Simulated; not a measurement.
Reaction (formal exchange of groups at a Zn–C bond): `C#[C][Zn][F]` + `C[SeH]` → `[F][Zn][CH2][SeH]` + acetylene

Gas-phase electronic energies from the program, PBE0-D4/def2-TZVP geometries. CCSD(T)/CBS is the MP2 limit (def2-TZVPP, def2-QZVPP) plus CCSD(T) − MP2 in def2-TZVPP, frozen cores. This one scheme is used for every species. DFT in def2-TZVPP. B3LYP here is the variant with VWN-RPA as its local correlation; programs differ in this. For Se outer-core shells are correlated without core-valence functions, which leaves a few kJ/mol of doubt a bond. Scalar relativity is left out up to krypton. One conformer a species, not always the lowest.

| species | B3LYP energy (Eh) |
| --- | --- |
| `C#[C][Zn][F]` | -1956.14956 |
| `C[SeH]` | -2442.11820 |
| `[F][Zn][CH2][SeH]` | -4320.88017 |
| `C#C` | -77.36557 |

Work out ΔE.

ΔE = (-4320.88017) + (-77.36557) − (-1956.14956) − (-2442.11820) = 0.02202 Eh = +0.60 eV. CCSD(T)/CBS gives +0.54 eV.

Largest T1 diagnostic among the species: 0.017.

Leaving LDA and LC-ωPBE aside and taking each functional with its dispersion term where it has one, the values, not all of them listed here, spread over 0.09 eV, from PBE-D4 to PBE-QIDH. LDA lies −0.05 eV from PBE without D4. At CCSD(T), def2-SVP lies +0.09 eV from the extrapolated value and def2-TZVPP +0.09 eV. From PBE to PBE0 (25 % exact exchange), in def2-TZVPP and without D4, ΔE moves by +0.04 eV.

Wall-clock times of runs on species here (4 to 7 atoms): CCSD(T)/def2-SVP single point (2 runs), 0.25 to 1.3 s each on 2 threads; LC-wPBE/def2-TZVPP single point (2 runs), 2.3 to 2.9 s each on 2 to 4 threads; MP2/def2-QZVPP single point, 9.5 s on 2 threads; PBE0-D4/def2-TZVP vibrational analysis (4 runs), 6 s to 2.5 min each on 2 to 4 threads. The processor was Arm Neoverse V1 (where recorded). Some hosts were shared, and the program was a development build.
